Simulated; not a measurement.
Species: Zr36+. Configuration: [He] 2s2 (the NIST ground configuration).

Calculated with a radial shooting solver on a logarithmic mesh with Libxc functionals: Dirac Kohn-Sham, PBE, spin-unpolarised, spherical densities, point nucleus; speed of light set to 171.295 atomic units (1.25 times the physical value, a model run).

Energy parts (Ry):
total: -3931.79763
kinetic: 4047.22070
electron-nucleus: -8104.40946
Hartree: 190.91238
exchange-correlation: -65.52125

Orbitals (lengths in bohr, moments of r in powers of bohr):
1s1/2: occ. 2; eigenvalue (Ry) -1520.608; <r^2> 0.001864; <r^4> 8.856e-06
2s1/2: occ. 2; eigenvalue (Ry) -358.8489; <r^2> 0.02736; <r^4> 0.001239

The highest occupied level is 2s1/2 at -4882.4 eV. The density falls to 0.001 e/bohr^3 at r = 0.51 bohr.

Time and hardware: the run behind this took 0.03 s of wall time on one thread (processor not recorded).
